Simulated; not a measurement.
Program: an electronic-structure code.

Input:

```yaml
crystal:
  periodic: [false, false, false]
  atoms:
    - { symbol: B, position_ang: [-0.10865, -0.162802, -0.212844] }
    - { symbol: F, position_ang: [-0.128391, -0.231663, 1.137154] }
    - { symbol: H, position_ang: [0.947079, 0.014825, -0.765589] }
    - { symbol: "N", position_ang: [-1.299944, -0.311996, -0.906026] }
    - { symbol: H, position_ang: [-2.191154, -0.454509, -0.446973] }
    - { symbol: H, position_ang: [-1.348495, -0.260163, -1.913518] }
    - { symbol: Cl, position_ang: [-0.136668, 2.89256, 1.810099] }
    - { symbol: H, position_ang: [-0.059177, 1.604248, 1.849296] }
basis:
  gaussian: { orbitals: def2-SVP }
hamiltonian:
  xc: pbe0
neb:
  order_check: false
  images: 5
  f_tol: 0.05
  max_iterations: 8
  initial_path: linear
  final_atoms:
    - { symbol: B, position_ang: [-0.10865, -0.162802, -0.212844] }
    - { symbol: F, position_ang: [-0.128391, -0.231663, 1.137154] }
    - { symbol: H, position_ang: [0.947079, 0.014825, -0.765589] }
    - { symbol: "N", position_ang: [-1.299944, -0.311996, -0.906026] }
    - { symbol: H, position_ang: [-2.191154, -0.454509, -0.446973] }
    - { symbol: H, position_ang: [-1.348495, -0.260163, -1.913518] }
    - { symbol: Cl, position_ang: [-0.136668, 2.89256, 1.810099] }
    - { symbol: H, position_ang: [-0.059177, 1.604248, 1.849296] }
```

Launched with:

```bash
$ dft run input.yaml --threads 2 --pin off --max-ram 3072MiB --backend cpu --events-out ev --progress --plain --runs-dir out
```

Task: What happens when this is run?

Result: The input was rejected before any iteration.

```
Error: invalid value for `neb.final_atoms`: is identical to crystal.atoms — the two endpoints must differ for a path to exist
```

Time and hardware: the PBE0/def2-SVP path search behind this (8 atoms in its input) lasted 0.03 s of wall time on 2 threads of Arm Neoverse V1. The host was shared, and the program was a development build.
